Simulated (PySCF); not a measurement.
This script is equivalent to a calculation on At⁺ (astatine, charge +1).

```python
from pyscf import gto, scf, dft, mp, cc
import basis_set_exchange as bse
txt = bse.get_basis("aug-cc-pwCVDZ-PP", elements=["At"], fmt="nwchem", header=False)
cut = txt.index("\nECP")
mol = gto.M(atom="At 0 0 0", charge=1, spin=2, symmetry="D2h",
            basis=gto.basis.parse(txt[:cut]),
            ecp={"At": gto.basis.parse_ecp(txt[cut:])})
mf = dft.UKS(mol, xc="LDA,VWN")
mf.irrep_nelec = {'Ag': (4, 4), 'B1g': (1, 1), 'B2g': (1, 1), 'B3g': (1, 1), 'B1u': (2, 1), 'B2u': (2, 2), 'B3u': (2, 1)}
mf.kernel()
```

**Question.** What total energy does it give?

**Answer.** -261.772 hartree (calculated).

**Question.** Which occupied shell lies highest, and where?

**Answer.** 6p β, at -13.894 eV.

**Question.** What is ⟨S²⟩, and what would a pure spin state give?

**Answer.** 2.001, against 2.00.

Energies and moments cover only the electrons outside the core potential. Spin-orbit coupling is strong in this species (close to jj coupling), so the high-spin LS determinant is a model state, not a physical level.
